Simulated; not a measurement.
Reactions of methacrylic acid (`C=C(C)C(=O)O`).

Program: an electronic-structure code. Geometries: PBE0-D4/def2-TZVP. ΔE: electronic, gas phase. CBS: MP2 limit from def2 TZ/QZ plus the TZ coupled-cluster correction, frozen cores. This one scheme is used for every species. DFT in def2-TZVPP. B3LYP here is the variant with VWN-RPA as its local correlation; programs differ in this. For Br outer-core shells are correlated without core-valence functions, which leaves a few kJ/mol of doubt a bond. Scalar relativity is left out up to krypton. Each species was taken in one conformer, which may not be the lowest.

```json
{"reaction": "`C=C(C)C(=O)O` + `[NH2][Al]([Cl])[Cl]` → `C[NH][Al]([Cl])[Cl]` + `C=CC(=O)O`", "ωB97X-V (kJ/mol)": "54", "r2SCAN-D4 (kJ/mol)": "57", "B3LYP-D4 (kJ/mol)": "51", "CCSD(T)/CBS(def2) (kJ/mol)": "56"}
{"reaction": "`C=C(C)C(=O)O` + CH₃OH → `C=C(C)OC` + `O=CO`", "ωB97X-V (kJ/mol)": "24", "r2SCAN-D4 (kJ/mol)": "23", "B3LYP-D4 (kJ/mol)": "23", "CCSD(T)/CBS(def2) (kJ/mol)": "31"}
{"reaction": "`C=C(C)C(=O)O` + `Brc1ccccc1` → `O=C(O)c1ccccc1Br` + `C=CC`", "ωB97X-V (kJ/mol)": "27", "r2SCAN-D4 (kJ/mol)": "26", "B3LYP-D4 (kJ/mol)": "24", "CCSD(T)/CBS(def2) (kJ/mol)": "26"}
{"reaction": "`C=C(C)C(=O)O` + `[SiH3]S` → `C=C(C)S[SiH3]` + `O=CO`", "ωB97X-V (kJ/mol)": "39", "r2SCAN-D4 (kJ/mol)": "39", "B3LYP-D4 (kJ/mol)": "34", "CCSD(T)/CBS(def2) (kJ/mol)": "35"}
{"reaction": "`C=C(C)C(=O)O` + CH₃OH → `C=C(C)C(=O)OC` + H₂O", "ωB97X-V (kJ/mol)": "-13", "r2SCAN-D4 (kJ/mol)": "-14", "B3LYP-D4 (kJ/mol)": "-14", "CCSD(T)/CBS(def2) (kJ/mol)": "-19"}
{"reaction": "`C=C(C)C(=O)O` + `N[SiH]([SiH3])Cl` → `CN[SiH]([SiH3])Cl` + `C=CC(=O)O`", "ωB97X-V (kJ/mol)": "49", "r2SCAN-D4 (kJ/mol)": "53", "B3LYP-D4 (kJ/mol)": "46", "CCSD(T)/CBS(def2) (kJ/mol)": "51"}
{"reaction": "`C=C(C)C(=O)O` + H₂ → `O=CO` + `C=CC`", "ωB97X-V (kJ/mol)": "-20", "r2SCAN-D4 (kJ/mol)": "-14", "B3LYP-D4 (kJ/mol)": "-21", "CCSD(T)/CBS(def2) (kJ/mol)": "-20"}
```

Largest T1 diagnostic: 0.016, for `O=CO`.

Wall-clock times of runs on species here (2 to 15 atoms): PBE0-D4/def2-TZVPP single point (17 runs), 0.05 to 5.5 s each on 2 to 4 threads, plus one NVIDIA H100 GPU for 3 of the runs; PBE0-D4/def2-TZVP vibrational analysis (15 runs), 0.15 s to 6.6 min each on 2 to 4 threads, plus one NVIDIA H100 GPU for 2 of the runs. They ran on various AMD EPYC, Arm Neoverse and Intel Xeon processors (where recorded). Some hosts and some GPUs were shared, so the times are rough. The program was a development build.
